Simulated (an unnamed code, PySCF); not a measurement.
Gas-phase reaction 5 R1 → P1, each structure at its B3LYP-D3(BJ)/def2-SVP stationary point, reached from a drawn start (curvature not checked).
R1: NH3 (SMILES N), charge 0, multiplicity 1.
P1, H15N5 (SMILES N.N.N.N.N) (charge 0, multiplicity 1):
```xyz
20

N     -0.20434     0.19628    -2.17510
H      0.64393     0.36566    -1.60553
H     -0.20418    -0.80721    -2.36769
H     -0.06475     0.65787    -3.07556
N      0.04875    -2.02312     0.34563
H     -0.10261    -2.82446    -0.26883
H     -0.77775    -1.42533     0.26366
H      0.80450    -1.47337    -0.06887
N      0.23777     0.37362     2.17050
H      0.12070     0.73336     3.11856
H     -0.65236     0.51571     1.66972
H      0.32130    -0.64483     2.24098
N      2.04879     0.69811    -0.17268
H      2.31416     1.66880    -0.35398
H      1.51307     0.70641     0.71912
H      2.92581     0.21181     0.02657
N     -2.10108     0.64791     0.11593
H     -3.00430     0.20323    -0.06072
H     -2.30843     1.64083     0.24382
H     -1.55886     0.57851    -0.76574
```

P less R. No zero-point or thermal terms. One arrangement of each flexible species, with no search for the lowest. No counterpoise correction.

Frozen-core correlation throughout.

The values were computed with the unnamed code; PySCF for the D3/D4 terms. No computed number here is a measurement.

PBE/def2-TZVPPD gives -0.810 eV for the reaction energy.

Predict the shift from PBE, with its sign, for: PBE-D3(BJ)/def2-TZVPPD, r2SCAN/def2-TZVPPD, B3LYP/def2-TZVPPD, wB97M-V/def2-TZVPPD, MP2/aug-cc-pVTZ, CCSD(T)/aug-cc-pVDZ.

PBE-D3(BJ)/def2-TZVPPD -0.228; r2SCAN/def2-TZVPPD -0.053; B3LYP/def2-TZVPPD 0.231; wB97M-V/def2-TZVPPD -0.056; MP2/aug-cc-pVTZ -0.099; CCSD(T)/aug-cc-pVDZ -0.152 eV. 1 of 6 lie above PBE; the widest gap is to B3LYP/def2-TZVPPD.
